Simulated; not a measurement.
Species: Nd2+. Configuration: [Kr] 4d10 4f4 5s2 5p5 5f1 (not the ground configuration).

Calculated with a radial shooting solver on a logarithmic mesh with Libxc functionals: Dirac Kohn-Sham, PBE, spin-unpolarised, spherical densities, finite nucleus; open shells are shared between the two j in proportion to 2j + 1; Fermi nuclear charge, rms radius 4.9123 fm.

Energy parts (hartree):
total: -9627.5242
kinetic: 10381.5297
electron-nucleus: -23479.6301
Hartree: 3693.0510
exchange-correlation: -222.4748

Orbitals (lengths in bohr, moments of r in powers of bohr):
orbital      occ.  eigenvalue (hartree)   <1/r>
1s1/2           2             -1594.137   66.05
2s1/2           2             -258.3729   15.63
2p1/2           2             -244.4904   15.62
2p3/2           4             -225.3776   14.03
3s1/2           2             -56.64061   5.665
3p1/2           2             -50.70973   5.578
3p3/2           4             -46.89379   5.182
3d3/2           4             -36.56339   5.052
3d5/2           6             -35.73843   4.952
4s1/2           2             -11.86765   2.351
4p1/2           2              -9.62947   2.246
4p3/2           4              -8.80331   2.114
4d3/2           4              -5.12504   1.893
4d5/2           6              -4.97915   1.860
4f5/2     1.71429              -0.81821   1.293
4f7/2     2.28571              -0.80260   1.280
5s1/2           2              -2.22537  0.9140
5p1/2     1.66667              -1.61374  0.8119
5p3/2     3.33333              -1.49454  0.7682
5f5/2    0.428571              -0.22911  0.2140
5f7/2    0.571429              -0.22871  0.2138

The highest occupied level is 5f7/2 at -6.223 eV. Summed over all electrons, <r^2> = 74.23 bohr^2, which gives a Langevin (diamagnetic) susceptibility term of -58.8 x 10^-6 cm^3/mol. The electron density at the nucleus is 4.536e+05 e/bohr^3. The density falls to 0.001 e/bohr^3 at r = 3.96 bohr.

The run behind this needed 0.22 s of wall time on one thread (processor not recorded).
